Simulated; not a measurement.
Reaction (formal exchange of groups at the Si–B bond): `B[Si](F)(F)F` + `CC` → `CC[Si](F)(F)F` + BH₃

Program: an electronic-structure code. Geometries: PBE0-D4/def2-TZVP. ΔE: electronic, gas phase. CCSD(T)/CBS adds triple-zeta CCSD(T) − MP2 to the extrapolated MP2 energy (def2 sets, frozen cores). This one scheme is used for every species. DFT in def2-TZVPP. B3LYP here is the variant with VWN-RPA as its local correlation; programs differ in this. One conformer a species, not always the lowest.

| level | ΔE (kJ/mol) |
| --- | --- |
| LDA (SPW92) | -22.6 |
| BLYP-D4 | -23.3 |
| ωB97X-V | -26.7 |
| B2PLYP | -25.7 |
| PBE | -15.6 |
| B3LYP | -20.2 |
| CCSD(T)/def2-SVP | -23.9 |
| SCS-MP2/def2-QZVPP | -31.3 |

(1) What does CCSD(T)/CBS give? (An estimate is asked.)

Largest T1 diagnostic among the species: 0.012.

Answers

(1) The calculation gave: -28.7 kJ/mol. The listed levels differ from it by 6.1, 5.4, 2.0, 3.0, 13.1, 8.5, 4.8, -2.6 kJ/mol.

The D4 term adds −6.1 kJ/mol with B3LYP and −3.4 kJ/mol with PBE0; it sums over pairs of atoms, weighted by their polarisabilities, and B3LYP, whose exchange is more repulsive, gets the larger term. At CCSD(T), def2-SVP lies +4.8 kJ/mol from the extrapolated value and def2-TZVPP −0.2 kJ/mol. Leaving LDA and LC-ωPBE aside and taking each functional with its dispersion term where it has one, the values, not all of them listed here, spread over 13.0 kJ/mol, from ωB97M-V to PBE-D4. LDA lies −7.0 kJ/mol from PBE without D4.

CCSD(T)/CBS has its own doubt, a few kJ/mol and more with outer-core shells, so smaller differences from it don't rank the levels.

Wall-clock times of runs on species here (4 to 11 atoms): BLYP-D4/def2-TZVPP single point (4 runs), 0.55 to 1.7 s each on 2 to 4 threads; B97M-V/def2-TZVPP single point (4 runs), 1.1 to 7 s each on 2 to 4 threads; PBE0-D4/def2-TZVP relaxation (4 runs), 2 to 19 s each on 2 to 4 threads; CCSD(T)/def2-QZVPP single point (2 runs), 4.6 s to 4.8 min each on 2 threads. The processor was Intel Xeon Platinum 8488C (where recorded). Some hosts were shared, so the times are rough. The program was a development build.
